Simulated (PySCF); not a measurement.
`[CH3][Tc](<-[C-]#[O+])(<-[C-]#[O+])(<-[C-]#[O+])(<-[C-]#[O+])<-[C-]#[O+]`, C6H3O5Tc: shieldings with and without spin–orbit coupling

Geometry (Å), atoms numbered from 1 in this order:
```xyz
15

Tc    0.0066   -0.0111   -0.4762
C    -0.0263    0.0105    1.7865
H     0.9633    0.2519    2.1993
H    -0.3316   -0.9652    2.1906
H    -0.7362    0.7621    2.1614
C     0.0173   -0.0087   -2.4365
O     0.0214   -0.0024   -3.5810
C     1.9807   -0.0080   -0.3000
O     3.1087   -0.0071   -0.1412
C    -1.9692   -0.0217   -0.3059
O    -3.0971   -0.0289   -0.1469
C     0.0040    1.9634   -0.2986
O     0.0035    3.0911   -0.1378
C     0.0116   -1.9868   -0.3118
O     0.0105   -3.1154   -0.1578
```

[PySCF 2.14 with density-fitted X2C routines: GIAO shieldings; PBE0/pcSseg-1 (x2c-TZVPall-2c with s functions decontracted on Tc), gas phase, Gaussian nuclear model, structure from PBE0-D3(BJ)/def2-SVP]

Equivalent atoms are averaged.

Isotropic shieldings, spin-free X2C:
```tsv
atoms	σ (ppm)
Tc1	778
O7	-79.4
O9/O11/O13/O15	-94.0
C2	206.1
C6	-30.2
C8/C10/C12/C14	-36.9
H3/H4/H5	31.63
```

**Question.** What does spin–orbit coupling add to each value?

**Answer.** 
| atoms | place against the nearest atom past Zn | spin change | σ, full (ppm) |
| --- | --- | --- | --- |
| Tc1 | itself | +492 | 1270 |
| O7 | 2 bonds away | +0.3 | -79.1 |
| O9/O11/O13/O15 | 2 bonds away | +1.0 | -93.0 |
| C2 | bonded | +6.1 | 212.2 |
| C6 | bonded | +8.2 | -22.0 |
| C8/C10/C12/C14 | bonded | +7.9 | -29.0 |
| H3/H4/H5 | 2 bonds away | -0.10 | 31.54 |

Spin change: spin–orbit X2C less spin-free X2C; at a heavy nucleus it also holds the spin-dependent field terms, which shield all compounds of the element alike (a few ppm at F already). Among H and C the largest spin change is at C6 (bonded): shielded by 8.2 ppm, so its chemical shift falls against a spin-free estimate.

**Question.** How much does spin–orbit coupling lower the total energy, and what happens to the HOMO–LUMO gap?

**Answer.** With screened-nuclear spin–orbit coupling the energy falls by 8.4 eV, nearly all of it in the cores of the heavy atoms; the gap goes from 6.09 to 6.05 eV.

Of two timed runs behind this (inputs of 15 atoms), the shorter took 3.5 min of wall time and the longer 14 min, on one thread of Arm Neoverse V2. The hosts were shared with other jobs, which can slow a run.
